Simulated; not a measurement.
`CC([SiH3])=S` + `[NH2][InH][OH]` → `[OH][InH][NH][SiH3]` + `CC=S`  (ligand exchange at the Si–C bond)

Gas-phase electronic energies from the program, PBE0-D4/def2-TZVP geometries. CCSD(T)/CBS is the MP2 limit (def2-TZVPP, def2-QZVPP) plus CCSD(T) − MP2 in def2-TZVPP, frozen cores. Functionals use def2-TZVPP. def2 core potentials past Kr. For In outer-core shells are correlated without core-valence functions, which leaves a few kJ/mol of doubt a bond. One conformer a species, not always the lowest.

| level | ΔE (kJ/mol) |
| --- | --- |
| PBE-D4 | -55.2 |
| BLYP-D4 | -59.5 |
| CAM-B3LYP-D4 | -69.3 |
| ωB97X-V | -67.7 |
| r2SCANh | -66.2 |
| BHLYP | -75.3 |
| CAM-B3LYP | -71.0 |
| CCSD/def2-TZVPP | -72.5 |

What does CCSD(T)/CBS give? (Estimate.)

The program gave: -67.6 kJ/mol. The listed levels differ from it by 12.4, 8.1, -1.7, -0.1, 1.4, -7.7, -3.4, -4.9 kJ/mol.

Largest T1 diagnostic among the species: 0.016.

Leaving LDA and LC-ωPBE aside and taking each functional with its dispersion term where it has one, the values, not all of them listed here, spread over 19.2 kJ/mol, from BHLYP-D4 to revPBE-D4. The D4 term adds +3.1 kJ/mol with B3LYP and +1.6 kJ/mol with PBE0; it sums over pairs of atoms, weighted by their polarisabilities, and B3LYP, whose exchange is more repulsive, gets the larger term. From PBE to PBE0 (25 % exact exchange), in def2-TZVPP and without D4, ΔE moves by −6.3 kJ/mol.

B3LYP here is the variant with VWN-RPA as its local correlation; programs differ in this.

CCSD(T)/CBS has its own doubt, a few kJ/mol and more with outer-core shells, so smaller differences from it don't rank the levels.

Wall times of runs on species here (7 to 10 atoms): BLYP-D4/def2-TZVPP single point (4 runs), 0.8 to 3.2 s each; LC-wPBE/def2-TZVPP single point (4 runs), 1 to 5.5 s each; wB97X-V/def2-TZVPP single point (4 runs), 2.8 to 13 s each; PBE0-D4/def2-TZVP vibrational analysis (4 runs), 28 s to 3.8 min each. They ran on 2 to 4 threads of various AMD EPYC, Arm Neoverse and Intel Xeon processors. The hosts were shared, so the times are rough. The program was a development build.
